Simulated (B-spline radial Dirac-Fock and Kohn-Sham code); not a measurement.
## Atomic lawrencium: differential elastic cross section for electrons at 100 keV

Calculated with a radial atomic solver, using relativistic (Dirac) partial waves in the static field of the Dirac-Fock atom with Furness-McCarthy exchange, without polarisation or absorption potentials.

```
θ (°)  dσ/dΩ (a₀²/sr)  Sherman function
    0            1470             0.000
    1             206             0.000
    2            51.1             0.000
    3            16.8             0.000
    5            3.51             0.000
    7            1.22             0.000
   10           0.382             0.000
   15           0.102            -0.002
   20          0.0382            -0.001
   25          0.0172             0.007
   30         0.00892             0.024
   40         0.00320             0.079
   50         0.00154             0.117
   60        0.000917             0.087
   70        0.000636            -0.019
   80        0.000486            -0.169
   90        0.000395            -0.329
  100        0.000336            -0.467
  110        0.000295            -0.565
  120        0.000267            -0.610
  130        0.000247            -0.602
  140        0.000234            -0.543
  150        0.000225            -0.442
  160        0.000219            -0.311
  170        0.000216            -0.161
  180        0.000215             0.000
```

Task: What integrated cross sections go with this distribution?

Result: The total elastic cross section is 1.11 a₀², the first transport cross section 0.00820 a₀² and the second, weighted with (3/2) sin²θ, 0.0166 a₀². The mean deflection is ⟨1 − cos θ⟩ = 0.00736, and 0.16 % of the collisions scatter beyond 90°.

Phase shifts modulo π (rad) for κ = −1 to −5: -0.916, 0.698, -0.032, -0.500, -0.836.
